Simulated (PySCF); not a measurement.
**Spin-rotation constants: SMILES C(=C/C#C)/C[AsH2], C₅H₇As**

Geometry (Å), atoms numbered from 1 in this order:
```xyz
13

C     2.2849   -1.2034   -0.2085
C     1.7389   -0.1338   -0.2612
C     1.0912    1.1158   -0.3311
C    -0.1488    1.3220    0.1211
C    -0.9951    0.2665    0.7241
As   -2.1851   -0.5488   -0.6766
H     2.7756   -2.1297   -0.1642
H     1.6645    1.9186   -0.7768
H    -0.5905    2.3062    0.0227
H    -1.6459    0.6883    1.4952
H    -0.3817   -0.5245    1.1576
H    -1.0775   -1.3422   -1.3021
H    -2.5348   -1.7344    0.1821
```

Level of theory: PySCF, GIAO B97-2/pcSseg-1 magnetisability, rotational g tensor and spin-rotation constants, non-relativistic, gas phase. Geometry: GFN2-xTB.

The calculation is non-relativistic, which matters for the atoms heavier than Zn.

(1) Give the nuclear spin-rotation constants along the inertial axes (H = +C I·J) beside the isotropic shieldings.

(2) How do the rotational constants and the g tensor change when H7, H8, H9, H10, H11, H12, H13 are replaced by deuterium?

Answers

(1) Rotational constants 4.4759, 1.1488, 0.9949 GHz. A star marks the isotopologue with that one atom substituted, in its own axes.
```csv
atom,isotope,Caa (kHz),Cbb (kHz),Ccc (kHz),mean (kHz),σ (ppm)
As6,75As,5.169,1.474,1.212,2.619,1712.4
H7,1H,-0.430,0.017,-0.106,-0.173,28.7
H8,1H,-0.204,-0.060,-0.029,-0.097,26.2
H9,1H,-0.407,0.086,-0.091,-0.137,25.2
H10,1H,-0.341,-0.063,-0.058,-0.154,29.8
H11,1H,-0.307,-0.034,-0.054,-0.132,27.8
H12,1H,-0.247,-0.032,-0.086,-0.122,28.5
H13,1H,-0.409,-0.069,-0.020,-0.166,28.6
C1,13C*,1.285,0.199,0.298,0.594,93.6
C2,13C*,1.477,0.058,0.336,0.624,104.6
C3,13C*,1.113,0.426,0.234,0.591,73.6
C4,13C*,1.345,0.539,0.263,0.716,34.7
C5,13C*,0.690,0.200,0.123,0.338,162.8
```
For the geometry as given, no vibrational averaging.

(2) Constants 3.6185, 1.0741, 0.9196 GHz; g -0.0117, -0.0084, -0.0030, against -0.0142, -0.0088, -0.0034 before.

Run time: the PySCF run behind this (13 atoms in its input) took 37 s of wall time on one thread of Arm Neoverse N1, with a peak memory of 0.78 GiB. The host was shared with other jobs.
